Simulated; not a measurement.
Geometry optimisation, RKS PBE0/6-31G.

Input:

```yaml
crystal:
  periodic: [false, false, false]
  atoms:
    - { symbol: C, position_ang: [-0.9221, 1.5746, 0.0478] }
    - { symbol: B, position_ang: [-0.1068, 0.4197, 0.6247] }
    - { symbol: "N", position_ang: [0.4967, 0.5757, 1.988] }
    - { symbol: C, position_ang: [0.1633, -0.9317, -0.2031] }
    - { symbol: C, position_ang: [0.8824, -0.7028, -1.5002] }
    - { symbol: O, position_ang: [-1.163, -1.4711, -0.5238] }
    - { symbol: H, position_ang: [-1.7771, 1.8486, 0.7361] }
    - { symbol: H, position_ang: [-0.2912, 2.5354, -0.0813] }
    - { symbol: H, position_ang: [-1.3869, 1.3635, -0.9116] }
    - { symbol: H, position_ang: [1.5599, 0.4301, 1.9109] }
    - { symbol: H, position_ang: [0.1597, -0.2058, 2.6172] }
    - { symbol: H, position_ang: [0.6875, -1.6535, 0.4417] }
    - { symbol: H, position_ang: [0.2854, 0.0224, -2.1754] }
    - { symbol: H, position_ang: [1.009, -1.6463, -1.9977] }
    - { symbol: H, position_ang: [1.8763, -0.2798, -1.2432] }
    - { symbol: H, position_ang: [-1.496, -1.9017, 0.3143] }
basis:
  gaussian: { orbitals: "6-31G" }
hamiltonian:
  xc: pbe0
relax:
  f_tol: 0.02
  max_steps: 50
```

Run as:

```bash
$ dft run input.yaml --threads 1 --pin off --max-ram 2048MiB --backend cpu --events-out ev --progress --plain --runs-dir out
```

**Question.** Where does it end, and by what steps?

**Answer.** The run ended unconverged. The force dipped under the threshold on the way, but the program's further checks kept it going. Limits of this set-up: no polarisation functions. After 49 steps the energy has fallen by 1.887 eV; H9 moved furthest, 1.95 Å.

| step | energy less start (eV) | largest force component (eV/Å) | accepted |
| --- | --- | --- | --- |
| 0 | 0.0000 | 1.969 | yes |
| 2 | -0.4626 | 0.989 | yes |
| 4 | -0.8983 | 1.389 | yes |
| 6 | -1.5193 | 0.915 | yes |
| 8 | -1.8069 | 0.699 | yes |
| 10 | -1.8327 | 0.323 | yes |
| 12 | -1.8560 | 0.243 | yes |
| 14 | -1.8654 | 0.340 | yes |
| 16 | -1.8710 | 0.087 | yes |
| 18 | -1.8740 | 0.094 | yes |
| 20 | -1.8762 | 0.066 | yes |
| 22 | -1.8778 | 0.077 | yes |
| 24 | -1.8786 | 0.037 | yes |
| 26 | -1.8790 | 0.039 | yes |
| 28 | -1.8783 | 0.202 | no |
| 30 | -1.8799 | 0.111 | yes |
| 32 | -1.8809 | 0.017 | yes |
| 34 | -1.8818 | 0.033 | yes |
| 36 | -1.8773 | 0.149 | no |
| 38 | -1.8828 | 0.027 | yes |
| 40 | -1.8840 | 0.093 | yes |
| 42 | -1.8756 | 0.407 | no |
| 44 | -1.8852 | 0.056 | yes |
| 46 | -1.8866 | 0.077 | yes |
| 48 | -1.8871 | 0.038 | yes |
| 49 | -1.8872 | 0.030 | yes |

```xyz
16
Properties=species:S:1:pos:R:3
C -1.349 1.285 0.390
B -0.138 0.303 0.628
N 0.776 0.528 1.671
C 0.093 -0.954 -0.326
C 1.275 -0.728 -1.269
O -1.044 -1.230 -1.206
H -1.249 2.236 0.925
H -1.473 1.494 -0.679
H -2.293 0.829 0.726
H 1.552 -0.087 1.870
H 0.708 1.321 2.291
H 0.301 -1.861 0.273
H 1.120 0.176 -1.867
H 1.368 -1.574 -1.958
H 2.211 -0.621 -0.711
H -1.878 -1.139 -0.712
```

Time of the run: 7.9 min on 1 CPU thread of a shared host.
